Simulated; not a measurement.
Isolated molecules relaxed with PBE0-D4/def2-TZVP; ΔE leaves out vibrations. CBS: MP2 limit from def2 TZ/QZ plus the TZ coupled-cluster correction, frozen cores. This one scheme is used for every species. DFT in def2-TZVPP. B3LYP here is the variant with VWN-RPA as its local correlation; programs differ in this. One conformer a species, not always the lowest.

Reaction (substitution at a C–F bond): `C[SiH2]CF` + `[AlH2][SH]` → `C[SiH2]C[S][AlH2]` + H–F

| level | ΔE (kJ/mol) | difference from CCSD(T)/CBS |
| --- | --- | --- |
| PBE-D4 | -19.0 | 8.4 |
| r2SCAN-D4 | -13.7 | 13.7 |
| PBE0-D4 | -22.2 | 5.2 |
| B3LYP-D4 | -7.9 | 19.5 |
| ωB97X-V | -8.5 | 18.9 |
| ωB97M-V | -15.5 | 11.9 |
| B2PLYP | -6.4 | 21.0 |
| PBE | -8.0 | 19.4 |
| r2SCAN | -10.8 | 16.6 |
| PBE0 | -12.4 | 15.0 |
| B3LYP | 9.8 | 37.2 |
| HF/def2-TZVPP | 21.6 | 49.0 |
| MP2/def2-TZVPP | -38.3 | -10.9 |
| SCS-MP2/def2-TZVPP | -22.4 | 5.0 |
| CCSD/def2-TZVPP | -14.2 | 13.2 |
| CCSD(T)/def2-TZVPP | -20.9 | 6.5 |
| HF/def2-QZVPP | 21.0 | 48.4 |
| MP2/def2-QZVPP | -42.3 | -14.9 |
| SCS-MP2/def2-QZVPP | -26.2 | 1.2 |
| HF/CBS(def2) | 20.9 | 48.3 |
| MP2/CBS(def2) | -44.8 | -17.4 |
| CCSD/CBS(def2) | -20.7 | 6.7 |
| CCSD(T)/CBS | -27.4 | 0 |

Largest T1 diagnostic among the species: 0.011.

In def2-TZVPP, CCSD(T) changes the Hartree–Fock value by −42.5 kJ/mol (the triples alone add −6.7 kJ/mol) and MP2 changes it by −59.9 kJ/mol. The D4 term adds −17.6 kJ/mol with B3LYP and −9.7 kJ/mol with PBE0; it sums over pairs of atoms, weighted by their polarisabilities, and B3LYP, whose exchange is more repulsive, gets the larger term. From PBE to PBE0 (25 % exact exchange), in def2-TZVPP and without D4, ΔE moves by −4.4 kJ/mol.

CCSD(T)/CBS has its own doubt, a few kJ/mol and more with outer-core shells, so smaller differences from it don't rank the levels.

Wall times of runs on species here (2 to 14 atoms): PBE-D4/def2-TZVPP single point (4 runs), 0.2 to 4.1 s each on 2 to 4 threads; B97M-V/def2-TZVPP single point (3 runs), 0.45 to 13 s each on 2 threads; PBE0-D4/def2-TZVP relaxation (4 runs), 0.76 to 95 s each on 2 to 4 threads; CCSD(T)/def2-TZVPP single point (4 runs), 0.25 s to 18 min each on 2 to 4 threads. The processor was Arm Neoverse V1 (where recorded). Some hosts were shared, so the times are rough. The program was a development build.
